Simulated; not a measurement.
## Nudged elastic band run: ClF$_{4}$H$_{2}$OW

The input (input.yaml):

```yaml
crystal:
  periodic: [false, false, false]
  atoms:
    - { symbol: W, position_ang: [-0.076137, 0.205981, 1.188563] }
    - { symbol: F, position_ang: [1.696827, -0.193075, 1.612472] }
    - { symbol: Cl, position_ang: [1.23656, 0.202082, -1.382854] }
    - { symbol: F, position_ang: [0.292712, 2.068781, 1.375956] }
    - { symbol: F, position_ang: [-1.461993, 0.597083, 0.00077] }
    - { symbol: F, position_ang: [-0.409436, -1.677661, 0.916052] }
    - { symbol: H, position_ang: [0.985434, -1.07014, -1.529756] }
    - { symbol: O, position_ang: [-0.965935, -0.002504, 2.82738] }
    - { symbol: H, position_ang: [-1.272432, -0.931647, 2.968517] }
magnetization:
  spin_polarized: true
  initial_magnetization: 1
basis:
  gaussian: { orbitals: def2-SVP }
hamiltonian:
  xc: pbe
neb:
  order_check: false
  images: 7
  f_tol: 0.05
  max_iterations: 60
  final_atoms:
    - { symbol: W, position_ang: [-0.21091298, 0.2197129, 0.62929795] }
    - { symbol: F, position_ang: [-1.10801869, 1.4134981, 1.7761373] }
    - { symbol: Cl, position_ang: [1.6765432, -1.40868451, 0.43299593] }
    - { symbol: F, position_ang: [1.18574046, 1.4383338, 0.86449183] }
    - { symbol: F, position_ang: [-1.59937099, 0.72500915, -0.53263191] }
    - { symbol: F, position_ang: [-1.17588296, -1.3926853, 0.73430148] }
    - { symbol: H, position_ang: [0.47836148, 0.28487748, -0.92574385] }
    - { symbol: O, position_ang: [0.61239059, -0.61550421, 2.38777194] }
    - { symbol: H, position_ang: [0.16674988, -1.46565742, 2.61047933] }
  initial_path:
    images:
      - { positions_ang: [[-0.076137, 0.205981, 1.188563], [1.696827, -0.193075, 1.612472], [1.23656, 0.202082, -1.382854], [0.292712, 2.068781, 1.375956], [-1.461993, 0.597083, 0.00077], [-0.409436, -1.677661, 0.916052], [0.985434, -1.07014, -1.529756], [-0.965935, -0.002504, 2.82738], [-1.272432, -0.931647, 2.968517]] }
      - { positions_ang: [[-0.03908975, 0.16676916, 0.89368214], [1.25811057, -0.16240063, 1.73475306], [1.53065214, 0.04704576, -1.00516922], [0.3263271, 2.01668215, 1.06560748], [-1.53147564, 0.55050504, -0.02016097], [-0.3778441, -1.69877533, 0.65791829], [0.78372612, -0.76585026, -1.57353301], [-0.76265603, -0.04124049, 3.02707831], [-1.16215041, -0.9138354, 3.19692392]] }
      - { positions_ang: [[-0.0020425, 0.12755732, 0.59880127], [0.81939414, -0.13172626, 1.85703412], [1.82474428, -0.10799049, -0.62748444], [0.35994219, 1.96458329, 0.75525896], [-1.60095829, 0.50392709, -0.04109195], [-0.34625219, -1.71988966, 0.39978458], [0.58201825, -0.46156051, -1.61731001], [-0.55937705, -0.07997697, 3.22677662], [-1.05186882, -0.8960238, 3.42533084]] }
      - { positions_ang: [[0.03500475, 0.08834548, 0.30392041], [0.38067771, -0.1010519, 1.97931517], [2.11883642, -0.26302673, -0.24979965], [0.39355729, 1.91248444, 0.44491045], [-1.67044093, 0.45734913, -0.06202292], [-0.31466029, -1.74100399, 0.14165087], [0.38031037, -0.15727077, -1.66108702], [-0.35609808, -0.11871346, 3.42647493], [-0.94158724, -0.8782122, 3.65373776]] }
      - { positions_ang: [[0.072052, 0.04913364, 0.00903955], [-0.05803872, -0.07037753, 2.10159623], [2.41292856, -0.41806297, 0.12788513], [0.42717239, 1.86038559, 0.13456193], [-1.73992358, 0.41077118, -0.0829539], [-0.28306839, -1.76211832, -0.11648284], [0.1786025, 0.14701897, -1.70486403], [-0.15281911, -0.15744995, 3.62617325], [-0.83130565, -0.8604006, 3.88214468]] }
      - { positions_ang: [[0.00131076, 0.09177845, 0.16410415], [-0.32053371, 0.30059138, 2.0202315], [2.22883222, -0.66571836, 0.20416283], [0.61681441, 1.75487264, 0.3170444], [-1.70478543, 0.48933067, -0.1953734], [-0.50627203, -1.66976006, 0.09621324], [0.25354224, 0.1814836, -1.51008398], [0.03848332, -0.27196352, 3.31657292], [-0.58179177, -1.01171481, 3.56422834]] }
      - { positions_ang: [[-0.06943049, 0.13442327, 0.31916875], [-0.58302871, 0.67156029, 1.93886677], [2.04473588, -0.91337374, 0.28044053], [0.80645642, 1.64935969, 0.49952688], [-1.66964729, 0.56789017, -0.3077929], [-0.72947567, -1.57740181, 0.30890932], [0.32848199, 0.21594823, -1.31530394], [0.22978574, -0.38647708, 3.00697259], [-0.33227788, -1.16302901, 3.24631201]] }
      - { positions_ang: [[-0.14017173, 0.17706808, 0.47423335], [-0.8455237, 1.04252919, 1.85750203], [1.86063954, -1.16102912, 0.35671823], [0.99609844, 1.54384675, 0.68200936], [-1.63450914, 0.64644966, -0.42021241], [-0.95267932, -1.48504355, 0.5216054], [0.40342173, 0.25041285, -1.12052389], [0.42108816, -0.50099065, 2.69737226], [-0.082764, -1.31434322, 2.92839567]] }
      - { positions_ang: [[-0.21091298, 0.2197129, 0.62929795], [-1.10801869, 1.4134981, 1.7761373], [1.6765432, -1.40868451, 0.43299593], [1.18574046, 1.4383338, 0.86449183], [-1.59937099, 0.72500915, -0.53263191], [-1.17588296, -1.3926853, 0.73430148], [0.47836148, 0.28487748, -0.92574385], [0.61239059, -0.61550421, 2.38777194], [0.16674988, -1.46565742, 2.61047933]] }
```

Run as:

```bash
$ dft run input.yaml --threads 4 --pin off --max-ram 5120MiB --backend cpu --events-out ev --progress --plain --runs-dir out
```

Output, in part (warnings, iteration lines):

```
NEB end point (image 0): max|allowed force component| = 2.599e-2 eV/Å (the criterion of neb.relax_end_points is 1.000e-2)
NEB end point (image 8): max|allowed force component| = 2.127e-2 eV/Å (the criterion of neb.relax_end_points is 1.000e-2)
NEB iter   1: max|band force component| = 1.755e1 eV/Å  barrier→ = 9.5435 eV  barrier← = 7.5571 eV  Δτ_max = 0.2000 Å  (1535 SCF iters)
NEB iter   2: max|band force component| = 4.771e0 eV/Å  barrier→ = 5.6416 eV  barrier← = 3.6552 eV  Δτ_max = 0.1998 Å  (436 SCF iters)
NEB iter   3: max|band force component| = 3.271e0 eV/Å  barrier→ = 4.6050 eV  barrier← = 2.6186 eV  Δτ_max = 0.2000 Å  (406 SCF iters)
NEB iter   4: max|band force component| = 2.672e0 eV/Å  barrier→ = 4.0930 eV  barrier← = 2.1066 eV  Δτ_max = 0.2000 Å  (380 SCF iters)
NEB iter   5: max|band force component| = 4.802e0 eV/Å  barrier→ = 3.8887 eV  barrier← = 1.9023 eV  Δτ_max = 0.1036 Å  (360 SCF iters)
NEB iter   6: max|band force component| = 1.505e0 eV/Å  barrier→ = 3.7308 eV  barrier← = 1.7444 eV  Δτ_max = 0.2000 Å  (363 SCF iters)
NEB iter   7: max|band force component| = 1.543e0 eV/Å  barrier→ = 3.6151 eV  barrier← = 1.6287 eV  Δτ_max = 0.1001 Å  (381 SCF iters)
NEB iter   8: max|band force component| = 1.685e0 eV/Å  barrier→ = 3.5913 eV  barrier← = 1.6049 eV  Δτ_max = 0.0503 Å  (461 SCF iters)
NEB iter   9: max|band force component| = 1.220e0 eV/Å  barrier→ = 3.5878 eV  barrier← = 1.6013 eV  Δτ_max = 0.0498 Å  (439 SCF iters)
NEB iter  10: max|band force component| = 7.298e-1 eV/Å  barrier→ = 3.5811 eV  barrier← = 1.5947 eV  Δτ_max = 0.0501 Å  (376 SCF iters)
NEB iter  11: max|band force component| = 7.540e-1 eV/Å  barrier→ = 3.5750 eV  barrier← = 1.5886 eV  Δτ_max = 0.0504 Å  (434 SCF iters)
NEB iter  12: max|band force component| = 7.659e-1 eV/Å  barrier→ = 3.5625 eV  barrier← = 1.5761 eV  Δτ_max = 0.0501 Å  (443 SCF iters)
NEB iter  13: max|band force component| = 7.618e-1 eV/Å  barrier→ = 3.5556 eV  barrier← = 1.5692 eV  Δτ_max = 0.0503 Å  (426 SCF iters)
NEB iter  14: max|band force component| = 7.391e-1 eV/Å  barrier→ = 3.5514 eV  barrier← = 1.5650 eV  Δτ_max = 0.0504 Å  (480 SCF iters)
NEB iter  15: max|band force component| = 7.309e-1 eV/Å  barrier→ = 3.5431 eV  barrier← = 1.5567 eV  Δτ_max = 0.0999 Å  (476 SCF iters)
NEB iter  16: max|band force component| = 1.021e0 eV/Å  barrier→ = 3.5299 eV  barrier← = 1.5435 eV  Δτ_max = 0.0499 Å  (486 SCF iters)
NEB iter  17: max|band force component| = 6.430e-1 eV/Å  barrier→ = 3.5195 eV  barrier← = 1.5331 eV  Δτ_max = 0.0498 Å  (438 SCF iters)
NEB iter  18: max|band force component| = 1.158e0 eV/Å  barrier→ = 3.5084 eV  barrier← = 1.5219 eV  Δτ_max = 0.0250 Å  (454 SCF iters)
NEB iter  19: max|band force component| = 1.350e0 eV/Å  barrier→ = 3.5048 eV  barrier← = 1.5184 eV  Δτ_max = 0.0498 Å  (419 SCF iters)
NEB iter  20: max|band force component| = 2.393e0 eV/Å  barrier→ = 3.4970 eV  barrier← = 1.5105 eV  Δτ_max = 0.0999 Å  (462 SCF iters)
NEB iter  21: max|band force component| = 6.984e-1 eV/Å  barrier→ = 3.4771 eV  barrier← = 1.4907 eV  Δτ_max = 0.0499 Å  (459 SCF iters)
NEB iter  22: max|band force component| = 4.364e-1 eV/Å  barrier→ = 3.4687 eV  barrier← = 1.4823 eV  CI = image 4  Δτ_max = 0.0510 Å  (428 SCF iters)
NEB iter  23: max|band force component| = 5.010e-1 eV/Å  barrier→ = 3.4702 eV  barrier← = 1.4838 eV  CI = image 4  Δτ_max = 0.0504 Å  (375 SCF iters)
NEB iter  24: max|band force component| = 4.776e-1 eV/Å  barrier→ = 3.4683 eV  barrier← = 1.4819 eV  CI = image 4  Δτ_max = 0.0503 Å  (360 SCF iters)
NEB iter  25: max|band force component| = 4.096e-1 eV/Å  barrier→ = 3.4639 eV  barrier← = 1.4775 eV  CI = image 4  Δτ_max = 0.1021 Å  (365 SCF iters)
NEB iter  26: max|band force component| = 3.963e-1 eV/Å  barrier→ = 3.4521 eV  barrier← = 1.4657 eV  CI = image 4  Δτ_max = 0.1002 Å  (425 SCF iters)
NEB iter  27: max|band force component| = 4.302e-1 eV/Å  barrier→ = 3.4431 eV  barrier← = 1.4567 eV  CI = image 4  Δτ_max = 0.0500 Å  (406 SCF iters)
NEB iter  28: max|band force component| = 3.465e-1 eV/Å  barrier→ = 3.4413 eV  barrier← = 1.4549 eV  CI = image 4  Δτ_max = 0.0508 Å  (402 SCF iters)
NEB iter  29: max|band force component| = 2.155e-1 eV/Å  barrier→ = 3.4396 eV  barrier← = 1.4532 eV  CI = image 4  Δτ_max = 0.0509 Å  (387 SCF iters)
NEB iter  30: max|band force component| = 2.449e-1 eV/Å  barrier→ = 3.4387 eV  barrier← = 1.4522 eV  CI = image 4  Δτ_max = 0.0506 Å  (422 SCF iters)
NEB iter  31: max|band force component| = 3.125e-1 eV/Å  barrier→ = 3.4370 eV  barrier← = 1.4506 eV  CI = image 4  Δτ_max = 0.0505 Å  (446 SCF iters)
NEB iter  32: max|band force component| = 2.757e-1 eV/Å  barrier→ = 3.4318 eV  barrier← = 1.4454 eV  CI = image 4  Δτ_max = 0.0503 Å  (410 SCF iters)
NEB iter  33: max|band force component| = 3.441e-1 eV/Å  barrier→ = 3.4292 eV  barrier← = 1.4428 eV  CI = image 4  Δτ_max = 0.0503 Å  (431 SCF iters)
NEB iter  34: max|band force component| = 4.749e-1 eV/Å  barrier→ = 3.4268 eV  barrier← = 1.4404 eV  CI = image 4  Δτ_max = 0.0504 Å  (454 SCF iters)
NEB iter  35: max|band force component| = 5.556e-1 eV/Å  barrier→ = 3.4243 eV  barrier← = 1.4379 eV  CI = image 4  Δτ_max = 0.1011 Å  (457 SCF iters)
NEB iter  36: max|band force component| = 5.373e-1 eV/Å  barrier→ = 3.4207 eV  barrier← = 1.4343 eV  CI = image 4  Δτ_max = 0.2000 Å  (445 SCF iters)
NEB iter  37: max|band force component| = 3.842e-1 eV/Å  barrier→ = 3.4250 eV  barrier← = 1.4386 eV  CI = image 4  Δτ_max = 0.2000 Å  (458 SCF iters)
NEB iter  38: max|band force component| = 4.900e-1 eV/Å  barrier→ = 3.4642 eV  barrier← = 1.4778 eV  CI = image 4  Δτ_max = 0.1008 Å  (449 SCF iters)
NEB iter  39: max|band force component| = 2.833e-1 eV/Å  barrier→ = 3.4737 eV  barrier← = 1.4873 eV  CI = image 4  Δτ_max = 0.1030 Å  (427 SCF iters)
NEB iter  40: max|band force component| = 2.500e-1 eV/Å  barrier→ = 3.4566 eV  barrier← = 1.4702 eV  CI = image 4  Δτ_max = 0.0992 Å  (452 SCF iters)
NEB iter  41: max|band force component| = 4.084e-1 eV/Å  barrier→ = 3.4723 eV  barrier← = 1.4858 eV  CI = image 4  Δτ_max = 0.0501 Å  (473 SCF iters)
NEB iter  42: max|band force component| = 3.252e-1 eV/Å  barrier→ = 3.4812 eV  barrier← = 1.4948 eV  CI = image 4  Δτ_max = 0.0502 Å  (444 SCF iters)
NEB iter  43: max|band force component| = 2.186e-1 eV/Å  barrier→ = 3.4905 eV  barrier← = 1.5041 eV  CI = image 4  Δτ_max = 0.0505 Å  (417 SCF iters)
NEB iter  44: max|band force component| = 2.192e-1 eV/Å  barrier→ = 3.5004 eV  barrier← = 1.5140 eV  CI = image 4  Δτ_max = 0.0504 Å  (447 SCF iters)
NEB iter  45: max|band force component| = 2.250e-1 eV/Å  barrier→ = 3.5062 eV  barrier← = 1.5198 eV  CI = image 4  Δτ_max = 0.1002 Å  (426 SCF iters)
NEB iter  46: max|band force component| = 2.482e-1 eV/Å  barrier→ = 3.5120 eV  barrier← = 1.5256 eV  CI = image 4  Δτ_max = 0.1012 Å  (447 SCF iters)
NEB iter  47: max|band force component| = 3.204e-1 eV/Å  barrier→ = 3.5228 eV  barrier← = 1.5364 eV  CI = image 4  Δτ_max = 0.0502 Å  (456 SCF iters)
NEB iter  48: max|band force component| = 2.780e-1 eV/Å  barrier→ = 3.5270 eV  barrier← = 1.5406 eV  CI = image 4  Δτ_max = 0.0508 Å  (384 SCF iters)
NEB iter  49: max|band force component| = 2.840e-1 eV/Å  barrier→ = 3.5272 eV  barrier← = 1.5408 eV  CI = image 4  Δτ_max = 0.0502 Å  (408 SCF iters)
NEB iter  50: max|band force component| = 2.719e-1 eV/Å  barrier→ = 3.5233 eV  barrier← = 1.5369 eV  CI = image 4  Δτ_max = 0.1004 Å  (434 SCF iters)
NEB iter  51: max|band force component| = 2.570e-1 eV/Å  barrier→ = 3.5180 eV  barrier← = 1.5316 eV  CI = image 4  Δτ_max = 0.1000 Å  (400 SCF iters)
NEB iter  52: max|band force component| = 2.109e-1 eV/Å  barrier→ = 3.5046 eV  barrier← = 1.5182 eV  CI = image 4  Δτ_max = 0.0998 Å  (374 SCF iters)
NEB iter  53: max|band force component| = 3.459e-1 eV/Å  barrier→ = 3.4893 eV  barrier← = 1.5028 eV  CI = image 4  Δτ_max = 0.0502 Å  (383 SCF iters)
NEB iter  54: max|band force component| = 2.828e-1 eV/Å  barrier→ = 3.4905 eV  barrier← = 1.5041 eV  CI = image 4  Δτ_max = 0.0504 Å  (346 SCF iters)
NEB iter  55: max|band force component| = 2.133e-1 eV/Å  barrier→ = 3.5064 eV  barrier← = 1.5200 eV  CI = image 4  Δτ_max = 0.0500 Å  (367 SCF iters)
NEB iter  56: max|band force component| = 1.829e-1 eV/Å  barrier→ = 3.5035 eV  barrier← = 1.5171 eV  CI = image 4  Δτ_max = 0.0999 Å  (301 SCF iters)
NEB iter  57: max|band force component| = 2.892e-1 eV/Å  barrier→ = 3.4899 eV  barrier← = 1.5035 eV  CI = image 4  Δτ_max = 0.1001 Å  (371 SCF iters)
NEB iter  58: max|band force component| = 2.422e-1 eV/Å  barrier→ = 3.4719 eV  barrier← = 1.4855 eV  CI = image 4  Δτ_max = 0.2000 Å  (343 SCF iters)
NEB iter  59: max|band force component| = 2.794e0 eV/Å  barrier→ = 3.4898 eV  barrier← = 1.5034 eV  CI = image 3  Δτ_max = 0.0998 Å  (333 SCF iters)
NEB iter  60: max|band force component| = 2.597e0 eV/Å  barrier→ = 3.4497 eV  barrier← = 1.4633 eV  CI = image 3  Δτ_max = 0.2000 Å  (317 SCF iters)
Error: NEB band did not converge after 60 iterations: max|band force component| = 2.60e0 eV/Å (threshold 5.0e-2); raise `neb.max_iterations` in a new run, which can start from the last band evaluated (`neb.initial_path`, with `crystal.atoms` and `neb.final_atoms` set to its first and last images), …
```

It did not converge within its limit. The band didn't meet its force threshold, so its energies are provisional: the largest band force was still 2.60 eV/Å, and over the last iterations the top moved between 3.45 and 3.49 eV. Neighbouring images lie up to 3.0 Å apart, so the band is torn or far too coarse. Inner images lie below an end point, which means an intermediate or an end that isn't the lowest structure nearby.

Final band (atoms are numbered from 1 in the order of the input):

```csv
image,path coordinate (Å),energy (eV),Cl3–H7 (Å),W1–H7 (Å)
0,0.00,0.00,1.31,3.19
1,3.04,0.58,1.30,3.29
2,6.07,1.64,1.74,1.87
3,9.03,3.45,2.35,1.69
4,11.60,3.45,2.54,1.73
5,13.11,2.19,2.49,1.73
6,14.62,0.64,1.32,2.61
7,16.13,0.48,1.32,2.65
8,17.64,1.99,2.48,1.70
```

Time of the run: 39 min on 4 threads of Arm Neoverse V1 (shared host), peak memory 0.41 GiB.
